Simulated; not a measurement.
Start from `FC(F)I` and change one atom or group to get `N#CC(F)F`.

PBE0-D4/def2-TZVP geometries, multiplicity 1.

Elements past krypton have def2 core potentials.

```
                                                                                  property  `FC(F)I`
                                                       HOMO energy (B3LYP/def2-TZVPP) / eV     -7.73
                                            size of the dipole moment (PBE/def2-TZVPP) / D      1.19
ideal-gas entropy at 298 K and 1 bar (rigid rotor, harmonic PBE0-D4/def2-TZVP) / J/(mol·K)       302
                                                         HOMO energy (PBE/def2-TZVPP) / eV     -6.76
                                                     LUMO energy (ωB97M-V/def2-TZVPP) / eV      0.60
                                                       HOMO–LUMO gap (PBE/def2-TZVPP) / eV      4.46
```

Q: What does the change do to each property? (Best estimate.)

A: Computed: 
| property | `N#CC(F)F` | shift |
| --- | --- | --- |
| HOMO energy (B3LYP/def2-TZVPP) / eV | -10.45 | -2.72 |
| size of the dipole moment (PBE/def2-TZVPP) / D | 2.41 | 1.22 |
| ideal-gas entropy at 298 K and 1 bar (rigid rotor, harmonic PBE0-D4/def2-TZVP) / J/(mol·K) | 293 | -9 |
| HOMO energy (PBE/def2-TZVPP) / eV | -9.11 | -2.35 |
| LUMO energy (ωB97M-V/def2-TZVPP) / eV | 1.61 | 1.01 |
| HOMO–LUMO gap (PBE/def2-TZVPP) / eV | 7.31 | 2.85 |

With PBE0 the HOMO falls by 2.73 eV and the LUMO rises by 0.73 eV, so the gap widens by about 3.46 eV. PBE moves the HOMO by -2.35 eV and ωB97M-V by -2.90 eV. The zero-point energy changes by 23.1 kJ/mol with +3 modes. Dipoles are sizes alone; their direction can turn.

B3LYP here is the variant with VWN-RPA as its local correlation; programs differ in this.

Spin–orbit coupling is left out; it splits and shifts lone-pair levels of the heavy atoms by tenths of an eV.

Positive LUMOs are unbound, so they and the gaps depend on the basis.

Wall times of runs on species here (5 to 6 atoms): PBE0-D4/def2-TZVPP single point (2 runs), 0.85 to 1.7 s each; B97M-V/def2-TZVPP single point (2 runs), 1.9 to 4.2 s each; wB97M-V/def2-TZVPP single point (2 runs), 2.4 to 5.5 s each; PBE0-D4/def2-TZVP relaxation (2 runs), 8 to 15 s each; PBE0-D4/def2-TZVP vibrational analysis (2 runs), 26 to 48 s each. They ran on 2 to 4 threads of Intel Xeon Platinum 8488C (where recorded). Some hosts were shared with other jobs. The program was a development build.
